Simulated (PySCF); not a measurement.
**Telling isomers of C4H3F5O apart by NMR**

- shielding tensors at PBE0/pcSseg-1 (GIAO)
- structure optimised with GFN2-xTB
- run in PySCF 2.14
- equivalent nuclei averaged, a single conformation, isolated molecule, non-relativistic

Chemical shifts δ = σref − σ; ¹H (σ = 31.72 ppm) and ¹³C (σ = 186.93 ppm) vs TMS, all at this level. Splittings of carbon signals by F and P are missing where no couplings were computed. Where no couplings were computed, multiplicities follow the n + 1 count of equivalent neighbours, and m marks all less simple cases (inequivalent or close neighbours, rings, F or P nearby). Shifts are as computed. Against solution values, carbons near 30 ppm lie about +3 ppm off and those near 130 ppm about +5 ppm. Of 1309 compounds with measured shifts, 239 miss one by over three times the rms of a fit or turn the order of signals round; such compounds aren't used in these exercises.

(1) Tabulate the signals of `C=C(OC(F)(F)F)C(F)F`, `FC(F)(F)[C@H]1OCC1(F)F`, `FC(F)O/C=C\C(F)(F)F` and their relative energies.

(2) What is the quickest way to tell FC(F)(F)[C@H]1OCC1(F)F from FC(F)O/C=C\C(F)(F)F?

(3) What is the quickest way to tell C=C(OC(F)(F)F)C(F)F from FC(F)O/C=C\C(F)(F)F?

(4) What is the quickest way to tell C=C(OC(F)(F)F)C(F)F from FC(F)(F)[C@H]1OCC1(F)F?

Results:

(1) 
| SMILES | carbon types | δC | δH | E rel. (kcal/mol) |
| --- | --- | --- | --- | --- |
| C=C(OC(F)(F)F)C(F)F | 2×C 1×CH 1×CH2 | 160.0, 129.6, 117.5, 105.8 | 6.34 (m, 1H), 5.86 (m, 1H), 5.65 (m, 1H) | 1.7 |
| FC(F)(F)[C@H]1OCC1(F)F | 2×C 1×CH 1×CH2 | 131.0, 122.7, 92.3, 85.9 | 5.22 (m, 1H), 5.15 (m, 1H), 5.08 (m, 1H) | 5.8 |
| FC(F)O/C=C\C(F)(F)F | 1×C 3×CH | 153.7, 131.0, 126.3, 110.7 | 6.55 (m, 1H), 6.48 (m, 1H), 5.35 (m, 1H) | 0.0 |

Energies are electronic energies at PBE0/pcSseg-1 on these geometries, without zero-point or thermal terms, each for the one conformer computed, which needn't be the lowest.

(2) Both give the same number of carbon signals, but DEPT or the intensities differ. The first has an sp3 CH2 bonded to O at 85.9 ppm, the second an alkene carbon bearing oxygen (CH) at 153.7 ppm. Their most deshielded carbons lie at 131.0 and 153.7 ppm. In the proton spectra the most deshielded non-exchanging signals are 5.22 (m, 1H) and 6.55 (m, 1H).

(3) Both give the same number of carbon signals, but DEPT or the intensities differ. The first has a β carbon of an enol-ether or enamine type C=C (CH2) at 105.8 ppm, the second an alkene carbon bearing oxygen (CH) at 153.7 ppm. Their most deshielded carbons lie at 160.0 and 153.7 ppm.

(4) Both give the same number of carbon signals, with the same numbers of each carbon type, so the positions decide. The first has an alkene carbon bearing oxygen (C) at 160.0 ppm, the second an sp3 CH bonded to O at 92.3 ppm. Their most deshielded carbons lie at 160.0 and 131.0 ppm. In the proton spectra the most deshielded non-exchanging signals are 6.34 (m, 1H) and 5.22 (m, 1H).

Run times: 3 timed runs behind this (PBE0/pcSseg-1 NMR shielding; inputs of 13 atoms) took 25 to 52 s of wall time each, on one thread of Arm Neoverse N1 (where recorded). Some hosts were shared, so the times are rough.
